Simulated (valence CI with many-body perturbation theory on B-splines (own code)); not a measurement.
# Fl CI in brief

Calculated by relativistic CI+MBPT: four valence electrons over a frozen Dirac-Fock core [Ne], a basis of 11 s, 11 p, 9 d, 7 f, 5 g, 2 h, 1 i functions for each j, with the one-electron correlation potential Σ1 (screened to all orders), the two-electron term Σ2, the three-electron term Σ3, Breit, model QED; selected single and double excitations, second order for the rest (own B-spline code, finite nucleus).

No measured spectrum was set against this ion. As an estimate, large intervals hold to a few tenths of a per cent, small ones and those within an open d or f shell to about a per cent. The start configuration was taken from a lighter ion of the sequence.

Levels are named by their leading jj configuration (3d3/2^4 stands for four electrons in 3d with j = 3/2), which in mixed levels can hold well under half, so a name can repeat and another be missing.

Rates and lifetimes use the calculated energies. Strong lines usually hold to 10 to 20 %, long lifetimes can be off by a factor of two.

Question: What is the ground level?

Answer: (3s^2 3p1/2^2) J=0, composition 67 % 3s2 3p2 3P + 33 % 3s2 3p2 1S.

Question: What is the ionisation energy?

Answer: 20344 eV.

Question: What are the static dipole polarisabilities of the lowest levels?

Answer: (3s^2 3p1/2^2) J=0 0.000125 bohr³, of which the core gives 5.73e-06.

Question: Name the longest-lived excited levels whose lifetime is computed, and their main decay.

Answer: (3s^2 3p1/2 3p3/2) J=2 at 3321.2 eV lives 34.5 ps, mostly by E2 to (3s^2 3p1/2^2) J=0; (3s^2 3p1/2 3d3/2) J=2 at 3689.5 eV lives 30.5 ps, mostly by E1 to (3s^2 3p1/2 3p3/2) J=2.

Question: How well does LS coupling describe the low levels?

Answer: Among the lowest 20 levels the leading LS term, summed over configurations, holds 58 % on average. For single configurations the figures are 54 % in LS and 92 % in jj coupling. Terms mix most in the J = 2 level at 4678.8 eV, where the leading one holds 27 %.

Question: Where does the other parity begin?

Answer: At (3s 3p1/2^2 3p3/2) J=2, 3641.7 eV.

The calculation behind this took 3.3 min on one thread of Arm Neoverse V2. The host was shared with other jobs.
